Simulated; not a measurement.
Polarisabilities and homonuclear dispersion coefficients (atomic units). Level of theory: non-relativistic Kohn-Sham, LB94 model potential, spin-polarised, spherical densities, point nucleus; open shells are filled with parallel spins first (a radial shooting solver on a logarithmic mesh with Libxc functionals). Response by self-consistent Sternheimer equations with the Hartree and adiabatic LDA kernel. For heavy and open-shell atoms this level of theory can miss by tens of per cent. "Uncoupled" leaves out the induced potential. Quadrupole and octupole values are given only where no p, d or f shell is open. The Sternheimer factor gamma scales a distant field gradient at the nucleus by 1 - gamma.

species,configuration,alpha1 (bohr^3),"alpha1, uncoupled",alpha2 (bohr^5),alpha3 (bohr^7),C6,C8,Sternheimer gamma,recommended alpha1
Cr2+,[Ar] 3d4,3.920,4.871,-,-,11.83,-,-,-
F3+,[He] 2s2 2p2,0.9498,1.390,-,-,0.8411,-,-,-
K3+,[Ne] 3s2 3p4,3.059,5.008,-,-,8.370,-,-,-
Ca2+,[Ar],3.400,5.359,7.647,35.79,11.37,146.8,-15.0,-
H,1s1,5.200,5.095,19.78,180.8,7.973,172.6,0.374,4.50711 +/- 3e-05
Cr3+,[Ar] 3d3,2.090,2.737,-,-,5.351,-,-,-

Recommended values: Schwerdtfeger and Nagle, table of static dipole polarisabilities (2023 update), measured or computed.

Time and hardware: 6 timed runs behind this needed 0.08 to 0.59 s of wall time each (median 0.49 s), on one thread (processor not recorded).
